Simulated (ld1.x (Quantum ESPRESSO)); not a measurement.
Cutoff test, Cl (Z = 17), ultrasoft

```
Element                 : Cl (Z = 17)
Generator               : ld1.x (Quantum ESPRESSO) 7.5
Type                    : ultrasoft
Functional              : LDA (PZ)
Relativity              : scalar-relativistic
Frozen core             : [Ne]
Valence charge          : 7
Reference configuration : 3s1.5 3p5.5
Partial waves           : 3s (bound): rcut 1.35, rcutus 1.45 bohr; 3s channel at -0.2 Ry: rcut 1.35, rcutus 1.45 bohr; 3p (bound): rcut 0.90, rcutus 1.20 bohr; 3p channel at 1.35 Ry: rcut 0.90, rcutus 1.20 bohr; 3d channel at -0.05 Ry: rcut 1.05, rcutus 1.35 bohr; 3d channel at 1 Ry: rcut 1.05, rcutus 1.35 bohr
Local potential         : all-electron potential smoothed inside 1.35 bohr (lloc = -1)
Core correction         : a·sin(br)/r model core inside 0.75 bohr
Augmentation charge     : built from norm-conserving waves at rcut, not smoothed further
```

The pseudo-atom Hamiltonian at the reference potential is diagonalised in spherical Bessel functions j_l(qr) that vanish at 20 bohr, with q² up to the cutoff. All-electron valence levels (Ry): 3s -1.5453, 3p -0.6597.

Q: How do the lowest levels (Ry) of each channel move with the cutoff, and are there ghosts?

A:

| cutoff (Ry) | s #1 | p #1 | d #1 | d #2 | f #1 | f #2 | Σ f·Δε (mRy) |
| --- | --- | --- | --- | --- | --- | --- | --- |
| 8 | -1.5436 | -0.5932 | 0.0755 | 0.1693 | 0.1191 | 0.2571 | 369.4 |
| 15 | -1.5446 | -0.6579 | 0.0754 | 0.1678 | 0.1191 | 0.2571 | 12.4 |
| 25 | -1.5452 | -0.6596 | 0.0752 | 0.1662 | 0.1191 | 0.2571 | 2.2 |
| 35 | -1.5453 | -0.6597 | 0.0752 | 0.1653 | 0.1191 | 0.2571 | 1.4 |
| 50 | -1.5454 | -0.6597 | 0.0751 | 0.1650 | 0.1191 | 0.2571 | 1.0 |
| 70 | -1.5455 | -0.6598 | 0.0751 | 0.1650 | 0.1191 | 0.2571 | 0.3 |
| 400 | -1.5455 | -0.6599 | 0.0751 | 0.1650 | 0.1191 | 0.2571 | 0.0 |

Result: no extra level below or beside the all-electron valence levels (s, p, d, f tested); 10 mRy is reached at 18 Ry and 1 mRy at 55 Ry.

The run behind this took 1.2 s (wall time) on one thread (processor not recorded).
